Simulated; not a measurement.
Reactions of `CCB[SeH]`.

Isolated molecules relaxed with PBE0-D4/def2-TZVP; ΔE leaves out vibrations. CCSD(T)/CBS is the MP2 limit (def2-TZVPP, def2-QZVPP) plus CCSD(T) − MP2 in def2-TZVPP, frozen cores. This one scheme is used for every species. DFT in def2-TZVPP. No spin–orbit coupling; open shells (•) take unrestricted orbitals. For Se outer-core shells are correlated without core-valence functions, which leaves a few kJ/mol of doubt a bond. Scalar relativity is left out up to krypton. One conformer a species, not always the lowest. Close contacts that the SMILES don't draw, and that count in the energies: Se···B 2.35 Å in `CBC[SeH]`.

```csv
reaction,CCSD(T)/CBS(def2) (eV)
`CCB[SeH]` → `CBC[SeH]`,0.59
`CCB[SeH]` + HCl → `ClB[SeH]` + `CC`,-0.85
`CCB[SeH]` + `[SiH3]S` → `CCBS[SiH3]` + H₂Se,0.00
`CCB[SeH]` → `[BH]CC`• + `[SeH]`•,4.58
`CCB[SeH]` + `CCN` → `CCNCC` + `B[SeH]`,0.64
`CCB[SeH]` + `C=N` → `C=NB[SeH]` + `CC`,?
`CCB[SeH]` + `BBC=C` → `BBB[SeH]` + `C=CCC`,0.40
`CCB[SeH]` + `OCO` → `OCOB[SeH]` + `CC`,?
`CCB[SeH]` + H₂ → `B[SeH]` + `CC`,?
```

Problem. Fill in the missing values. (An estimate is asked.)

Solution. The program gave: `CCB[SeH]` + `C=N` → `C=NB[SeH]` + `CC`: -0.85 eV; `CCB[SeH]` + `OCO` → `OCOB[SeH]` + `CC`: -1.14 eV; `CCB[SeH]` + H₂ → `B[SeH]` + `CC`: -0.22 eV.

Largest T1 diagnostic: 0.014, for `BBB[SeH]`.

Wall-clock times of runs on species here (2 to 16 atoms): PBE0-D4/def2-TZVPP single point (21 runs), 0.05 to 5.5 s each; PBE0-D4/def2-TZVP vibrational analysis (18 runs), 0.15 s to 4 min each. They ran on 2 to 4 threads of various AMD EPYC, Arm Neoverse and Intel Xeon processors (where recorded). Some hosts were shared with other jobs. The program was a development build.
